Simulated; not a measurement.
Program: an electronic-structure code.

input.yaml

```yaml
crystal:
  periodic: [false, false, false]
  atoms:
    - { symbol: C, position_ang: [-2.03251, 0.330591, 0.262099] }
    - { symbol: C, position_ang: [-1.022134, -0.535808, 0.13937] }
    - { symbol: Ge, position_ang: [0.834834, -0.081305, 0.460569] }
    - { symbol: "N", position_ang: [1.802262, -0.487048, -1.034902] }
    - { symbol: Cl, position_ang: [0.874768, 2.072524, 0.950633] }
    - { symbol: H, position_ang: [-1.861467, 1.369294, 0.563879] }
    - { symbol: H, position_ang: [-3.070009, 0.036596, 0.066445] }
    - { symbol: H, position_ang: [-1.223628, -1.570197, -0.166965] }
    - { symbol: H, position_ang: [1.502671, -0.796914, 1.645698] }
    - { symbol: H, position_ang: [2.805296, -0.323453, -0.968432] }
    - { symbol: H, position_ang: [1.455218, -0.071381, -1.897694] }
magnetization:
  spin_polarized: true
  initial_magnetization: 1
basis:
  gaussian: { orbitals: def2-SVP }
hamiltonian:
  xc: b3lyp
  dispersion: d4
neb:
  order_check: false
  images: 9
  f_tol: 0.05
  max_iterations: 8
  spring: { min: 2.0, max: 10.0 }
  final_atoms:
    - { symbol: C, position_ang: [-1.55286456, 0.00205877, 0.06233292] }
    - { symbol: C, position_ang: [-1.41122747, -0.65024536, 1.21957863] }
    - { symbol: Ge, position_ang: [1.79943444, -0.5160425, 0.25349345] }
    - { symbol: "N", position_ang: [1.86039126, 0.16933181, -1.43687344] }
    - { symbol: Cl, position_ang: [1.56709469, 1.48338976, 1.27376368] }
    - { symbol: H, position_ang: [-1.1481465, 1.00961931, -0.06917624] }
    - { symbol: H, position_ang: [-2.0698065, -0.44473571, -0.79291141] }
    - { symbol: H, position_ang: [-1.8060744, -1.66073745, 1.36634051] }
    - { symbol: H, position_ang: [-0.89311652, -0.18943975, 2.06599124] }
    - { symbol: H, position_ang: [1.95877365, -0.41746193, -2.26184564] }
    - { symbol: H, position_ang: [1.76084291, 1.15716207, -1.65999369] }
  initial_path:
    images:
      - { positions_ang: [[-2.03251, 0.330591, 0.262099], [-1.022134, -0.535808, 0.13937], [0.834834, -0.081305, 0.460569], [1.802262, -0.487048, -1.034902], [0.874768, 2.072524, 0.950633], [-1.861467, 1.369294, 0.563879], [-3.070009, 0.036596, 0.066445], [-1.223628, -1.570197, -0.166965], [1.502671, -0.796914, 1.645698], [2.805296, -0.323453, -0.968432], [1.455218, -0.071381, -1.897694]] }
      - { positions_ang: [[-1.94190376, 0.28263302, 0.1924254], [-0.96226673, -0.55230037, 0.21644142], [0.88614233, -0.07899647, 0.48478112], [1.81587735, -0.37171104, -1.05742575], [0.95564017, 2.02511223, 1.07583483], [-1.7587467, 1.31243233, 0.33680232], [-2.9837785, -0.00670546, 0.02864254], [-1.17420527, -1.56181609, 0.06450712], [1.25502279, -0.7783829, 1.61070018], [2.57039877, -0.42660667, -1.09162645], [1.40312055, 0.09924042, -1.84038273]] }
      - { positions_ang: [[-1.85129751, 0.23467504, 0.1227518], [-0.90239945, -0.56879274, 0.29351284], [0.93745065, -0.07668794, 0.50899325], [1.8294927, -0.25637407, -1.07994949], [1.03651234, 1.97770047, 1.20103667], [-1.65602641, 1.25557065, 0.10972564], [-2.89754799, -0.05000692, -0.00915993], [-1.12478255, -1.55343517, 0.29597924], [1.00737458, -0.75985181, 1.57570235], [2.33550153, -0.52976033, -1.21482089], [1.3510231, 0.26986183, -1.78307146]] }
      - { positions_ang: [[-1.76069127, 0.18671706, 0.05307819], [-0.84253218, -0.58528511, 0.37058426], [0.98875898, -0.07437941, 0.53320537], [1.84310806, -0.14103711, -1.10247324], [1.11738451, 1.9302887, 1.3262385], [-1.55330611, 1.19870898, -0.11735104], [-2.81131749, -0.09330838, -0.04696239], [-1.07535982, -1.54505426, 0.52745136], [0.75972638, -0.74132071, 1.54070453], [2.1006043, -0.632914, -1.33801534], [1.29892566, 0.44048325, -1.72576019]] }
      - { positions_ang: [[-1.67008503, 0.13875908, -0.01659541], [-0.7826649, -0.60177749, 0.44765567], [1.0400673, -0.07207088, 0.55741749], [1.85672341, -0.02570014, -1.12499699], [1.19825668, 1.88287693, 1.45144034], [-1.45058581, 1.1418473, -0.34442773], [-2.72508699, -0.13660984, -0.08476486], [-1.02593709, -1.53667335, 0.75892348], [0.51207817, -0.72278961, 1.50570671], [1.86570706, -0.73606766, -1.46120979], [1.24682821, 0.61110466, -1.66844892]] }
      - { positions_ang: [[-1.57947878, 0.0908011, -0.08626901], [-0.72279763, -0.61826986, 0.52472709], [1.09137563, -0.06976236, 0.58162961], [1.87033876, 0.08963682, -1.14752074], [1.27912885, 1.83546516, 1.57664217], [-1.34786552, 1.08498563, -0.57150441], [-2.63885648, -0.1799113, -0.12256732], [-0.97651436, -1.52829244, 0.9903956], [0.26442996, -0.70425851, 1.47070888], [1.63080983, -0.83922133, -1.58440423], [1.19473076, 0.78172608, -1.61113765]] }
      - { positions_ang: [[-1.57415594, 0.07305263, -0.05654862], [-0.8604836, -0.62466496, 0.6636974], [1.23298739, -0.15901838, 0.51600238], [1.86834926, 0.10557582, -1.20539128], [1.33672202, 1.76505008, 1.51606647], [-1.30792171, 1.06991236, -0.47103877], [-2.52504649, -0.23287618, -0.25663614], [-1.14242637, -1.55478144, 1.06558458], [0.03292066, -0.60129476, 1.58976535], [1.69640259, -0.75486945, -1.71989251], [1.30795319, 0.85681327, -1.62090886]] }
      - { positions_ang: [[-1.5688331, 0.05530417, -0.02682824], [-0.99816957, -0.63106006, 0.80266771], [1.37459915, -0.24827441, 0.45037515], [1.86635976, 0.12151482, -1.26326182], [1.39431518, 1.694635, 1.45549077], [-1.26797791, 1.0548391, -0.37057314], [-2.41123649, -0.28584106, -0.39070496], [-1.30833838, -1.58127044, 1.14077357], [-0.19858863, -0.49833101, 1.70882182], [1.76199536, -0.67051757, -1.85538079], [1.42117562, 0.93190047, -1.63068007]] }
      - { positions_ang: [[-1.56351025, 0.0375557, 0.00289215], [-1.13585553, -0.63745516, 0.94163801], [1.51621092, -0.33753044, 0.38474792], [1.86437026, 0.13745381, -1.32113236], [1.45190835, 1.62421992, 1.39491508], [-1.2280341, 1.03976584, -0.27010751], [-2.2974265, -0.33880594, -0.52477378], [-1.47425039, -1.60775945, 1.21596255], [-0.43009793, -0.39536726, 1.8278783], [1.82758812, -0.58616569, -1.99086908], [1.53439805, 1.00698767, -1.64045128]] }
      - { positions_ang: [[-1.55818741, 0.01980724, 0.03261253], [-1.2735415, -0.64385026, 1.08060832], [1.65782268, -0.42678647, 0.31912068], [1.86238076, 0.15339281, -1.3790029], [1.50950152, 1.55380484, 1.33433938], [-1.1880903, 1.02469257, -0.16964187], [-2.1836165, -0.39177083, -0.6588426], [-1.64016239, -1.63424845, 1.29115153], [-0.66160722, -0.29240351, 1.94693477], [1.89318089, -0.50181381, -2.12635736], [1.64762048, 1.08207487, -1.65022248]] }
      - { positions_ang: [[-1.55286456, 0.00205877, 0.06233292], [-1.41122747, -0.65024536, 1.21957863], [1.79943444, -0.5160425, 0.25349345], [1.86039126, 0.16933181, -1.43687344], [1.56709469, 1.48338976, 1.27376368], [-1.1481465, 1.00961931, -0.06917624], [-2.0698065, -0.44473571, -0.79291141], [-1.8060744, -1.66073745, 1.36634051], [-0.89311652, -0.18943975, 2.06599124], [1.95877365, -0.41746193, -2.26184564], [1.76084291, 1.15716207, -1.65999369]] }
```

Command:

```bash
$ dft run input.yaml --threads 2 --pin off --max-ram 3072MiB --backend cpu --events-out ev --progress --plain --runs-dir out
```

Task: What does the program answer?

Result: The program refused the input.

```
Error: a molecule whose nuclei and cores have a total charge of 74 cannot have a net charge of 0 together with 1 unpaired electrons
```

The B3LYP-D4/def2-SVP path search behind this (11 atoms in its input) lasted 0.04 s of wall time on 2 threads of Arm Neoverse V1. The host was shared, and the program was a development build.
